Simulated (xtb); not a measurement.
xtb input (GFN2-xTB):

```bash
xtb mol.xyz --gfn 2 --ohess tight --chrg -1 --uhf 1
```
mol.xyz:
```
3

Hf    -0.02319645    -0.03197106    -0.03931641
O      1.34588250     0.24695246    -1.10400523
O     -1.33747802    -0.29765230     1.11860935
```

Output:

```
-----------------------------------------------------------
     |                   =====================                   |
     |                           x T B                           |
     |                   =====================                   |
     |                         S. Grimme                         |
     |          Mulliken Center for Theoretical Chemistry        |
     |                    University of Bonn                     |
      -----------------------------------------------------------

   xtb is free software: you can redistribute it and/or modify it under
   the terms of the GNU Lesser General Public License as published by
   the Free Software Foundation, either version 3 of the License, or
   (at your option) any later version.

   xtb is distributed in the hope that it will be useful,
   but WITHOUT ANY WARRANTY; without even the implied warranty of
   MERCHANTABILITY or FITNESS FOR A PARTICULAR PURPOSE.  See the
   GNU Lesser General Public License for more details.

   Cite this work as:
   * C. Bannwarth, E. Caldeweyher, S. Ehlert, A. Hansen, P. Pracht,
     J. Seibert, S. Spicher, S. Grimme, WIREs Comput. Mol. Sci., 2020, 11,
     e01493. DOI: 10.1002/wcms.1493

   for GFN2-xTB:
   * C. Bannwarth, S. Ehlert and S. Grimme., J. Chem. Theory Comput., 2019,
     15, 1652-1671. DOI: 10.1021/acs.jctc.8b01176
   for GFN1-xTB:
   * S. Grimme, C. Bannwarth, P. Shushkov, J. Chem. Theory Comput., 2017,
     13, 1989-2009. DOI: 10.1021/acs.jctc.7b00118
   for GFN0-xTB:
   * P. Pracht, E. Caldeweyher, S. Ehlert, S. Grimme, ChemRxiv, 2019, preprint.
     DOI: 10.26434/chemrxiv.8326202.v1
   for GFN-FF:
   * S. Spicher and S. Grimme, Angew. Chem. Int. Ed., 2020, 59, 15665-15673.
     DOI: 10.1002/anie.202004239

   for ALPB and GBSA implicit solvation:
   * S. Ehlert, M. Stahn, S. Spicher, S. Grimme, J. Chem. Theory Comput.,
     2021, 17, 4250-4261. DOI: 10.1021/acs.jctc.1c00471

   for ddCOSMO and CPCM-X implicit solvation:
   * M. Stahn, S. Ehlert, S. Grimme, J. Phys. Chem. A,
     2023, XX, XXXX-XXXX. DOI: 10.1021/acs.jpca.3c04382

   for DFT-D4:
   * E. Caldeweyher, C. Bannwarth and S. Grimme, J. Chem. Phys., 2017,
     147, 034112. DOI: 10.1063/1.4993215
   * E. Caldeweyher, S. Ehlert, A. Hansen, H. Neugebauer, S. Spicher,
     C. Bannwarth and S. Grimme, J. Chem. Phys., 2019, 150, 154122.
     DOI: 10.1063/1.5090222
   * E. Caldeweyher, J.-M. Mewes, S. Ehlert and S. Grimme, Phys. Chem. Chem. Phys.
     2020, 22, 8499-8512. DOI: 10.1039/D0CP00502A

   for sTDA-xTB:
   * S. Grimme and C. Bannwarth, J. Chem. Phys., 2016, 145, 054103.
     DOI: 10.1063/1.4959605

   in the mass-spec context:
   * V. Asgeirsson, C. Bauer and S. Grimme, Chem. Sci., 2017, 8, 4879.
[...]
 q only:       -0.606      -0.092      -0.763
   full:       -1.121      -0.213      -1.416       4.621
molecular quadrupole (traceless):
                xx          xy          yy          xz          yz          zz
 q only:       -5.137      -2.395       6.419      10.071       2.103      -1.282
  q+dip:       -5.094      -2.188       5.814      11.164       2.407      -0.719
   full:       -6.168      -2.675       7.065      13.470       2.880      -0.897

           -------------------------------------------------
          |                Geometry Summary                 |
           -------------------------------------------------

      molecular mass/u    :      210.4837886
   center of mass at/Å    :       -0.2179375      -0.0776130      -0.2779751
  moments of inertia/u·Å² :        0.1235900E+02   0.8574667E+02   0.9810568E+02
rotational constants/cm⁻¹ :        0.1363996E+01   0.1965981E+00   0.1718314E+00

 * 2 selected distances

     #   Z          #   Z                                           value/Å
     1  72 Hf       2   8 O                                       1.7706485 (max)
     1  72 Hf       3   8 O                                       1.7706283 (min)

 * 1 distinct bonds (by element types)

   Z      Z             #   av. dist./Å        max./Å        min./Å
   8 O   72 Hf          2     1.7706384     1.7706485     1.7706283

           -------------------------------------------------
          |               Frequency Printout                |
           -------------------------------------------------
 projected vibrational frequencies (cm⁻¹)
eigval :       -0.00    -0.00     0.00     0.00     0.00     0.00
eigval :       79.06   681.00   699.88
 reduced masses (amu)
   1: 69.12   2: 78.95   3:164.02   4: 98.33   5: 52.85   6: 73.89   7: 36.58   8: 20.12
   9: 37.59
 IR intensities (km·mol⁻¹)
   1:  5.87   2: 13.36   3: 27.95   4: 14.18   5: 43.07   6: 64.70   7:120.44   8:  6.50
   9: 58.45
 Raman intensities (Ä⁴*amu⁻¹)
   1:  0.00   2:  0.00   3:  0.00   4:  0.00   5:  0.00   6:  0.00   7:  0.00   8:  0.00
   9:  0.00
 output can be read by thermo (or use thermo option).
 writing <g98.out> molden fake output.
 recommended (thermochemical) frequency scaling factor: 1.0
           -------------------------------------------------
          |             Thermodynamic Functions             |
           -------------------------------------------------

c2v symmetry found (for desy threshold:  0.10E+00) used in thermo

          ...................................................
          :                      SETUP                      :
          :.................................................:
          :  # frequencies                           3      :
          :  # imaginary freq.                       0      :
          :  linear?                             false      :
          :  only rotor calc.                    false      :
          :  symmetry                              c2v      :
          :  rotational number                       2      :
          :  scaling factor                  1.0000000      :
          :  rotor cutoff                   50.0000000 cm⁻¹ :
          :  imag. cutoff                  -20.0000000 cm⁻¹ :
          :.................................................:

    mode    ω/cm⁻¹     T·S(HO)/kcal·mol⁻¹    T·S(FR)/kcal·mol⁻¹   T·S(vib)
   ------------------------------------------------------------------------
       1     79.06    -1.16695 ( 86.21%)    -0.91984 ( 13.79%)    -1.13288
   ------------------------------------------------------------------------

   temp. (K)  partition function   enthalpy   heat capacity  entropy
Note: The following floating-point exceptions are signalling: IEEE_UNDERFLOW_FLAG IEEE_DENORMAL
normal termination of xtb
                                   cal/mol     cal/K/mol   cal/K/mol   J/K/mol
 298.15  VIB   3.39                  633.000      3.525      4.435
         ROT  0.123E+05              888.752      2.981     21.698
         INT  0.418E+05             1521.752      6.506     26.134
         TR   0.295E+28             1481.254      4.968     41.917
         TOT                        3003.0058    11.4742    68.0510   284.7255

       T/K    H(0)-H(T)+PV         H(T)/Eh          T*S/Eh         G(T)/Eh
   ------------------------------------------------------------------------
    298.15    0.478559E-02    0.811161E-02    0.323332E-01   -0.242216E-01
   ------------------------------------------------------------------------

         :::::::::::::::::::::::::::::::::::::::::::::::::::::
         ::                  THERMODYNAMIC                  ::
         :::::::::::::::::::::::::::::::::::::::::::::::::::::
         :: total free energy          -9.762670833328 Eh   ::
         ::.................................................::
         :: total energy               -9.738449202589 Eh   ::
         :: zero point energy           0.003326011765 Eh   ::
         :: G(RRHO) w/o ZPVE           -0.027547642504 Eh   ::
         :: G(RRHO) contrib.           -0.024221630739 Eh   ::
         :::::::::::::::::::::::::::::::::::::::::::::::::::::

optimized geometry written to: xtbopt.xyz

           -------------------------------------------------
          | TOTAL ENERGY               -9.738449202589 Eh   |
          | TOTAL ENTHALPY             -9.730337596405 Eh   |
          | TOTAL FREE ENERGY          -9.762670833328 Eh   |
          | GRADIENT NORM               0.000011592778 Eh/α |
          | HOMO-LUMO GAP               0.839820991359 eV   |
           -------------------------------------------------

------------------------------------------------------------------------
------------------------------------------------------------------------
 total:
 SCF:
 ANC optimizer:
 analytical hessian:
```
